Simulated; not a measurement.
**Abstraction of Cl: BClF2 + C2H4ClSi → BF2 + C2H4Cl2Si**

Species: BClF2 (chlorodifluoroborane) `FB(F)Cl`, singlet; C2H4ClSi `C=C[SiH]Cl`, doublet; BF2 `F[B]F`, doublet; C2H4Cl2Si `C=C[SiH](Cl)Cl`, singlet. A radical takes Cl: the energy is the difference in strength between the B–Cl bond broken and the Si–Cl bond made.

Shapes, held fixed at every level: PBE0-D4/def2-TZVP. Flexible molecules stand in one conformer, not always the lowest. Programs: an electronic-structure code. The zero-point and thermal change to 298 K, harmonic and unscaled (PBE0-D4/def2-TZVP), is 0.0 kJ/mol.

| level | kind | ΔH(298 K) (kJ/mol) | less CCSD(T)/CBS estimate |
| --- | --- | --- | --- |
| HF/def2-SVP | Hartree–Fock | +57.3 | +16.6 |
| r2SCAN-D4/def2-TZVPP | meta-GGA | +49.4 | +8.7 |
| PBE0-D4/def2-TZVPP | global hybrid | +50.9 | +10.2 |
| wB97M-V/def2-TZVPP | range-separated hybrid | +46.7 | +6.0 |
| wB97X-V/def2-TZVPP | range-separated hybrid | +45.6 | +4.9 |
| CCSD(T)/def2-TZVPP | coupled cluster or CI | +47.2 | +6.5 |
| CCSD(T)/CBS estimate | coupled cluster or CI | +40.7 | 0.0 |

The highest level, CCSD(T)/CBS estimate, gives ΔH(298 K) = +40.7 kJ/mol; the levels span +40.7 to +57.3. The column of differences is taken from that level and isn't an error. No measured value is set beside it here. Spin contamination: C2H4ClSi (⟨S²⟩ up to 0.87). Open shells run unrestricted. The CBS estimate extrapolates MP2 from def2-TZVPP and def2-QZVPP and adds CCSD(T) − MP2 in the triple-zeta set, cores frozen. CCSD(T)/CBS estimate lies outside the range of all other levels here, so it shouldn't be taken on trust.

Time and hardware: 28 of the runs behind this (inputs of 3 to 9 atoms) took 0.55 to 95 s of wall time each (median 3.7 s), on 2 to 4 threads of AMD EPYC 9R45 or Intel Xeon Platinum 8175M (where recorded). For example: PBE0-D4/def2-TZVPP single point (4 runs), 0.85 to 3.6 s each; PBE0-D4/def2-TZVP vibrational analysis (4 runs), 7 to 82 s each. Each time covers all that its run computed. Some hosts were shared with other jobs. The program was a development build.
